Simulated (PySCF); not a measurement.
**How the electrostatic solvation energy scales with the dielectric constant**

System: ClMoO2 (SMILES [O]=[Mo+](=[O])[Cl]), charge +1, singlet, at a GFN2-xTB geometry (such geometries of metal compounds can be far from the true shape) (the multiplicity is a formal guess) (core potentials on Mo). Level: PBE/def2-SVP run with PySCF. Sums are taken with unrounded values, so a last digit can differ.

IEF-PCM at a fixed geometry gives E(solvent) - E(gas) = -71.24 kcal/mol in acetonitrile (ε = 35.688). Other solvents: 2-propanol (ε = 19.264), n-hexane (ε = 1.8819).

### Question
Estimate the other solvents by scaling with f(ε) = 1 - 1/ε (Born, for a charge).

### Answer
f = 0.9720 for acetonitrile; each estimate is -71.24 × f(ε)/0.9720.
| solvent | f(ε) | estimate (kcal/mol) | IEF-PCM run (kcal/mol) |
|---|---|---|---|
| 2-propanol | 0.9481 | -69.49 | -69.27 |
| n-hexane | 0.4686 | -34.35 | -32.59 |
A sphere with this energy has the Born radius q²f/(2|ΔE|) = 2.27 Å. Cavity and dispersion terms are in neither column.
